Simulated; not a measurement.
Someone proposes this structure and relaxes it. H12Si5, drawn as [SiH3][SiH2][SiH2][SiH2][SiH3].

```xyz
17

Si    -1.7579    -0.6153    -0.4495
Si     0.0939    -0.4842    -1.6890
Si     1.8728    -1.0243    -0.4523
Si     1.9510     0.2635     1.3685
Si    -2.0993     1.3330     0.5872
H     -2.9052    -0.8901    -1.3267
H     -1.6166    -1.6966     0.5367
H      0.2390     0.8843    -2.2065
H     -0.0055    -1.4287    -2.8112
H      1.7740    -2.4333    -0.0446
H      3.0935    -0.8257    -1.2471
H      0.8050    -0.0560     2.2323
H      1.8901     1.6769     0.9681
H      3.2005     0.0045     2.0985
H     -3.3378     1.2540     1.3755
H     -2.2245     2.3980    -0.4185
H     -0.9731     1.6401     1.4786
```
Charge 0, spin multiplicity 1.

Q: What does the optimisation end at, by B3LYP (VWN5)/def2-TZVP, restricted as run?

A: After 32 energy evaluations the energy has fallen by 0.46 eV and the intended bonds are there. The end point (C1): very flat minimum (lowest mode 13 cm⁻¹; its symmetry is not resolved).

Final geometry:
```xyz
17

Si    -1.9714    -0.6053    -0.6154
Si     0.1080    -0.5157    -1.7261
Si     1.9533    -1.0958    -0.3796
Si     2.3621     0.3750     1.4105
Si    -2.4335     1.3113     0.6680
H     -3.0473    -0.7571    -1.6313
H     -2.0104    -1.8078     0.2588
H      0.3119     0.8532    -2.2712
H      0.0691    -1.4522    -2.8818
H      1.7385    -2.4648     0.1609
H      3.1656    -1.1394    -1.2412
H      1.2333     0.3518     2.3728
H      2.5270     1.7630     0.9117
H      3.6008    -0.0209     2.1259
H     -3.7423     1.1737     1.3545
H     -2.4822     2.5067    -0.2100
H     -1.3828     1.5243     1.6936
```

Another start of this set ends 0.129 eV lower at this level ([SiH3][Si]([SiH3])([SiH3])[SiH3]; Td). Bonds are judged by distance (1.2 times the sum of covalent radii, 1.32 for bridging hydrogen, 1.5 where pieces are held stiffly; atoms across a flat four-ring of two O, N, S or halogen bridges, and doubly bridged s-block atoms, are not joined).
